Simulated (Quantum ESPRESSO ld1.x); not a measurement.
All-electron atom: the radon ion Rn+ in [Hg] 6p5.

Method: Dirac Kohn-Sham, relativistic LDA (MacDonald-Vosko exchange, VWN5 correlation), spin-unpolarised, spherical densities, point nucleus; open shells fill j = l - 1/2 first; computed with ld1.x of Quantum ESPRESSO 7.5.

Energy parts (hartree):
total: -23555.92
kinetic: 27839.28
electron-nucleus: -59989.10
Hartree: 8952.20
exchange-correlation: -358.31

Orbitals (lengths in bohr, moments of r in powers of bohr):
| orbital | occ. | eigenvalue (hartree) | <1/r> | <r^4> |
|---|---|---|---|---|
| 1s1/2 | 2 | -3591.25 | 108.9 | 2.829e-07 |
| 2s1/2 | 2 | -654.282 | 27.16 | 0.00003964 |
| 2p1/2 | 2 | -629.723 | 27.06 | 0.00002310 |
| 2p3/2 | 4 | -530.084 | 21.02 | 0.00003933 |
| 3s1/2 | 2 | -160.790 | 9.941 | 0.001418 |
| 3p1/2 | 2 | -149.629 | 9.844 | 0.001217 |
| 3p3/2 | 4 | -127.065 | 8.251 | 0.001797 |
| 3d3/2 | 4 | -108.949 | 8.161 | 0.001157 |
| 3d5/2 | 6 | -104.197 | 7.817 | 0.001298 |
| 4s1/2 | 2 | -38.5535 | 4.245 | 0.03006 |
| 4p1/2 | 2 | -33.6298 | 4.134 | 0.03119 |
| 4p3/2 | 4 | -27.9450 | 3.581 | 0.04501 |
| 4d3/2 | 4 | -19.9680 | 3.396 | 0.04960 |
| 4d5/2 | 6 | -18.9033 | 3.275 | 0.05515 |
| 4f5/2 | 6 | -8.43961 | 2.974 | 0.07012 |
| 4f7/2 | 8 | -8.18111 | 2.929 | 0.07407 |
| 5s1/2 | 2 | -7.68606 | 1.822 | 0.6284 |
| 5p1/2 | 2 | -5.89480 | 1.705 | 0.8017 |
| 5p3/2 | 4 | -4.69594 | 1.502 | 1.195 |
| 5d3/2 | 4 | -2.12886 | 1.250 | 2.604 |
| 5d5/2 | 6 | -1.96599 | 1.204 | 2.980 |
| 5f5/2 | 0 | -0.03412 | 0.08532 | 101700 |
| 5f7/2 | 0 | -0.03409 | 0.08485 | 102400 |
| 6s1/2 | 2 | -1.12514 | 0.7090 | 21.49 |
| 6p1/2 | 2 | -0.69471 | 0.6001 | 42.62 |
| 6p3/2 | 3 | -0.54903 | 0.5213 | 70.81 |
| 7s1/2 | 0 | -0.20960 | 0.2644 | 956.2 |

The highest occupied level is 6p3/2 at -14.940 eV. The density falls to 0.001 e/bohr^3 at r = 4.26 bohr.

Run on one thread of a shared host, so times are rough (Intel(R) Xeon(R) Processor @ 2.60GHz): 0.78 s of CPU time, 0.81 s wall, 32 iterations on 2133 mesh points.
